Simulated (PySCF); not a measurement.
All runs: PySCF with density fitting, gas phase, non-relativistic, closed shells, each molecule at its own PBE0-D3(BJ)/def2-TZVP geometry. Shieldings use GIAOs. Starting from B97-2/pcSseg-2, one thing was changed at a time: the functional to wB97X-D, the functional to KT3, the functional to PBE0.

Changes against B97-2/pcSseg-2 in 4 molecules:

```csv
molecule,changed to,HOMO energy (eV),mean 13C shielding (ppm),mean 1H shielding (ppm)
C=CSC#N,wB97X-D,-2.02,-3.6,-0.06
C=CSC#N,KT3,+0.81,+7.1,+0.15
C=CSC#N,PBE0,-0.24,-2.2,-0.17
CN1CCN(C)C1=O,wB97X-D,-2.09,-0.1,+0.01
CN1CCN(C)C1=O,KT3,+0.93,-0.5,-0.06
CN1CCN(C)C1=O,PBE0,-0.24,+0.2,-0.11
c1cscn1,wB97X-D,-2.05,-4.6,-0.06
c1cscn1,KT3,+0.81,+7.6,+0.11
c1cscn1,PBE0,-0.26,-2.2,-0.16
O=S(=O)(Cl)c1cccs1,wB97X-D,-2.03,-4.5,-0.09
O=S(=O)(Cl)c1cccs1,KT3,+0.84,+7.3,+0.17
O=S(=O)(Cl)c1cccs1,PBE0,-0.26,-2.4,-0.17
```

For `c1cnsc1` the B97-2/pcSseg-2 run gave HOMO energy -7.38 eV, mean 13C shielding 36.5 ppm, mean 1H shielding 23.34 ppm. The changed runs lost their labels:

| run | HOMO energy (eV) | mean 13C shielding (ppm) | mean 1H shielding (ppm) |
| --- | --- | --- | --- |
| A | -6.60 | 44.5 | 23.44 |
| B | -7.63 | 34.1 | 23.17 |
| C | -9.40 | 31.8 | 23.29 |

Which run belongs to which change?

A: KT3; B: PBE0; C: wB97X-D.

```csv
run,"change of HOMO energy (eV), here / mean of the others","change of mean 13C shielding (ppm), here / mean of the others","change of mean 1H shielding (ppm), here / mean of the others",next best match
A,+0.78 / +0.85,+8.0 / +5.4,+0.10 / +0.09,PBE0
B,-0.25 / -0.25,-2.4 / -1.6,-0.17 / -0.15,KT3
C,-2.02 / -2.05,-4.7 / -3.2,-0.05 / -0.05,PBE0
```

Each run is given to the change whose mean effect on the other molecules lies nearest, every quantity measured in units of its scatter between molecules.

Would one quantity have been enough? Give each run to the change with the nearest mean effect on that quantity alone.

HOMO energy: 3 of 3 runs rightly; mean 13C shielding: 3 of 3 runs rightly; mean 1H shielding: 3 of 3 runs rightly.

Only sets that this rule tells apart clearly are shown.

Wall-clock times with 8 to 18 atoms in the input: B97-2/pcSseg-2 NMR shielding (5 runs), 11 to 50 s each; PBE0/pcSseg-2 NMR shielding (5 runs), 13 to 57 s each; wB97X-D/pcSseg-2 NMR shielding (5 runs), 15 to 63 s each; KT3/pcSseg-2 NMR shielding (5 runs), 19 to 63 s each. They ran on 1 to 2 threads of various AMD EPYC, Arm Neoverse and Intel Xeon processors. Each time covers all that its run computed. The hosts were shared, so the times are rough.
